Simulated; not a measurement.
Ionisation ladder of neptunium, from Np88+ to Np92+. Each ion is in the ground configuration listed by NIST, and IE = E(next ion) - E(this ion), with E = 0 for the bare nucleus. Calculated with a radial shooting solver on a logarithmic mesh with Libxc functionals: Dirac Kohn-Sham, exchange-only PBE, spin-unpolarised, spherical densities, finite nucleus; open shells fill j = l - 1/2 first; Fermi nuclear charge, rms radius 5.7436 fm.

species  configuration  IE, Delta-SCF (eV)  -e(HOMO) (eV)   HOMO  <r> HOMO (bohr)  IE, NIST (eV)    kind  error (eV)
Np88+     [He] 2s2 2p1               32609          32339  2p1/2           0.0432          32500  theory      +109.0
Np89+         [He] 2s2               33387          33178  2s1/2           0.0536          33300  theory       +87.4
Np90+         [He] 2s1               33798          33595  2s1/2           0.0534          33722  theory       +75.6
Np91+             [He]              133687         132811  1s1/2           0.0134         132911  theory      +775.6
Np92+              1s1              135320         134548  1s1/2           0.0133         135202  theory      +118.4

Reference values: NIST Atomic Spectra Database (exp. = measured, semi-emp. = semi-empirical, theory = theoretical value adopted there). Errors are taken from the NIST values before rounding. The ionisation energy per charge of the ion left behind rises most, in proportion, at Np91+ ([He]), from 371.40 to 1453.1 eV. Spin polarisation and multiplet splitting are left out, so open shells lie too high by an amount that depends on their filling.

Beside tabulated values, note that spin-unpolarised runs miss the spin-polarisation part of the exchange energy of open shells.

Cost: 5 timed runs behind this needed 0.01 to 0.02 s of wall time each (median 0.01 s), on one thread (processor not recorded).
